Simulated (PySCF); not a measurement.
One of the candidates below gave these computed data.

All candidates are C4H7F3O.

- Rotational structure: rotational constants A, B, C: 4.406, 1.134, 0.989 GHz [GFN2-xTB]
- NMR, other nuclei: isotropic shieldings of nuclei other than C and H, by class: 232 (1 O), 306 (1 F), 309 (1 F), 312 (1 F) ppm [GIAO PBE0/pcSseg-1]
- UV, strongest line: among the 6 lowest singlet transitions: S4 at 9.05 eV (137 nm, f = 0.057) [TDDFT PBE0/def2-SVPD]
- UV, first state: lowest singlet excitation: 8.33 eV (149 nm, f = 0.011) [TDDFT PBE0/def2-SVPD]
- Triplet: lowest triplet excitation (Tamm–Dancoff): 8.09 eV [TDA PBE0/def2-SVPD]
- Dipole: 2.61 D [PBE0/def2-SVPD]
- Polarisability: 57.3 au [PBE0/def2-SVPD]
- 13C NMR: chemical shifts (computed TMS as zero) by class: 124.0 (1 C), 116.1 (1 C), 78.7 (1 C), 24.1 (1 C) ppm [GIAO PBE0/pcSseg-1]

The electronic properties come from PySCF, for the isolated species, density fitting. Levels stand in brackets. The structure is a single GFN2-xTB conformer in the gas phase; no vibrational or solvent corrections. NMR values are class means; diastereotopic atoms form classes of their own.

Task: Which candidate is it?
A. `CC[C@H](O)C(F)(F)F`
B. `COCCC(F)(F)F`
C. `C[C@H](F)OCC(F)F`
D. `CCOC(F)(F)CF`

Result: C. It is `C[C@H](F)OCC(F)F`. Numbering: `[CH3:1][C@H:2]([F:3])[O:4][CH2:5][CH:6]([F:7])[F:8]`. Its formula, C4H7F3O, gives 0 degrees of unsaturation, so no ring and no π bond. 4 carbons fall into 4 classes; from least to most shielded: CHF2 carbon [C6] (124.0 ppm), sp3 C–F carbon [C2] (116.1 ppm), sp3 carbon bound to oxygen [C5] (78.7 ppm), methyl carbon [C1] (24.1 ppm). The other shieldings belong to: 232 ppm, ether oxygen [O4]; 306 ppm, fluorine of a CF2 group [F7]; 309 ppm, alkyl fluorine [F3]; 312 ppm, fluorine of a CF2 group [F8]. The optimised geometry has point group C1 and is an asymmetric top.

The others, at the same levels:
- `COCCC(F)(F)F` fails: its computed 13C shifts are 134.8 (1 C), 71.0 (1 C), 61.8 (1 C), 39.4 (1 C) ppm, rotational constant A is 4.802 GHz (against 4.406 GHz) and smallest rotational constant is 0.891 GHz (against 0.989 GHz).
- `CCOC(F)(F)CF` fails: its computed 13C shifts are 129.1 (1 C), 86.0 (1 C), 62.2 (1 C), 16.2 (1 C) ppm and smallest rotational constant is 1.069 GHz (against 0.989 GHz).
- `CC[C@H](O)C(F)(F)F` fails: its computed 13C shifts are 135.1 (1 C), 78.4 (1 C), 27.9 (1 C), 11.5 (1 C) ppm, rotational constant A is 2.611 GHz (against 4.406 GHz) and smallest rotational constant is 1.365 GHz (against 0.989 GHz).

Each candidate is one conformer, not necessarily the lowest. The conformers computed, where there is a choice (atom-mapped SMILES and torsion angles):
- `[CH3:1][C@H:2]([F:3])[O:4][CH2:5][CH:6]([F:7])[F:8]`: C1–C2–O4–C5 -162°, C2–O4–C5–C6 -66°, O4–C5–C6–F7 94°
- `[CH3:1][O:2][CH2:3][CH2:4][C:5]([F:6])([F:7])[F:8]`: C1–O2–C3–C4 180°, O2–C3–C4–C5 180°, C3–C4–C5–F6 60°
- `[CH3:1][CH2:2][O:3][C:4]([F:5])([F:6])[CH2:7][F:8]`: C1–C2–O3–C4 180°, C2–O3–C4–F5 -58°, O3–C4–C7–F8 180°
- `[CH3:1][CH2:2][C@H:3]([OH:4])[C:5]([F:6])([F:7])[F:8]`: C1–C2–C3–O4 -171°, C2–C3–C5–F6 166°, H–O4–C3–C2 -176°

Timing: 7 timed runs behind this (inputs of 15 atoms) took 21 to 95 s of wall time each (median 37 s), on one thread of Arm Neoverse N1 or Arm Neoverse V1 (where recorded). For example: PBE0/pcSseg-1 NMR shielding (4 runs), 21 to 52 s each; TDDFT PBE0/def2-SVPD, 49 s. Each time covers all that its run computed. Some hosts were shared with other jobs.
